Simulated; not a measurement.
Program: an electronic-structure code. Geometries: PBE0-D4/def2-TZVP. ΔE: electronic, gas phase. CBS: MP2 limit from def2 TZ/QZ plus the TZ coupled-cluster correction, frozen cores. This one scheme is used for every species. DFT in def2-TZVPP. B3LYP here is the variant with VWN-RPA as its local correlation; programs differ in this. One conformer a species, not always the lowest.

Consider the ligand exchange at the Si–C bond: `C[SiH2]N[SiH2]F` + HCl → `F[SiH2]N[SiH2]Cl` + CH₄.

Problem. Is it downhill or uphill in electronic energy at CCSD(T)/CBS, and by how much? (An estimate is asked.)

Solution. The program gave: Downhill: ΔE = -1.13 eV.

Problem. What do these levels give: ωB97X-V, PBE, B3LYP, HF/def2-TZVPP, SCS-MP2/def2-QZVPP, MP2/CBS(def2)? (Estimate.)

Solution. The calculation gave: ωB97X-V -1.13, PBE -1.11, B3LYP -1.16, HF/def2-TZVPP -1.23, SCS-MP2/def2-QZVPP -1.17, MP2/CBS(def2) -1.18 eV.

Largest T1 diagnostic among the species: 0.011.

In def2-TZVPP, CCSD(T) changes the Hartree–Fock value by +0.13 eV (the triples alone add +0.00 eV) and MP2 changes it by +0.08 eV.

Wall times of runs on species here (2 to 13 atoms): PBE0-D4/def2-TZVPP single point (4 runs), 0.2 to 3.9 s each; CCSD(T)/def2-TZVPP single point (4 runs), 0.25 s to 4.8 min each. They ran on 2 to 4 threads of Arm Neoverse V1 (where recorded). Some hosts were shared, so the times are rough. The program was a development build.
